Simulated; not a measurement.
Spin polarisation of the 7p4 shell in Lv. Start: [Rn] 5f14 6d10 7s2 7p(up 2, down 2); electrons of 7p are moved from spin down to spin up, other shells keep equal spins. Calculated with a radial shooting solver on a logarithmic mesh with Libxc functionals: scalar-relativistic Kohn-Sham, LDA (Slater exchange, Perdew-Wang correlation), spin-polarised, spherical densities, finite nucleus; Fermi nuclear charge, rms radius of each element as measured or else 0.836 A^(1/3) + 0.57 fm.

| moment (Bohr magnetons) | E - E(0) (eV) | e(7p up) (eV) | e(7p down) (eV) | 7s down minus up (eV) | 6d down minus up (eV) |
|---|---|---|---|---|---|
| 0 | 0.000 | -5.414 | -5.414 | 0.000 | 0.000 |
| 0.5 | -0.027 | -5.518 | -5.301 | 0.158 | 0.059 |
| 1 | -0.109 | -5.613 | -5.178 | 0.316 | 0.119 |
| 1.5 | -0.245 | -5.700 | -5.043 | 0.474 | 0.179 |
| 2 | -0.437 | -5.779 | -4.897 | 0.634 | 0.238 |

At moment 2 the spin-polarisation energy is -0.437 eV and the 7p exchange splitting 0.882 eV, that is 0.441 eV per Bohr magneton; E = -I m^2/4 would give I = 0.437 eV.

Run times: 5 timed runs behind this took 0.4 to 0.59 s of wall time each (median 0.48 s), on one thread (processor not recorded).
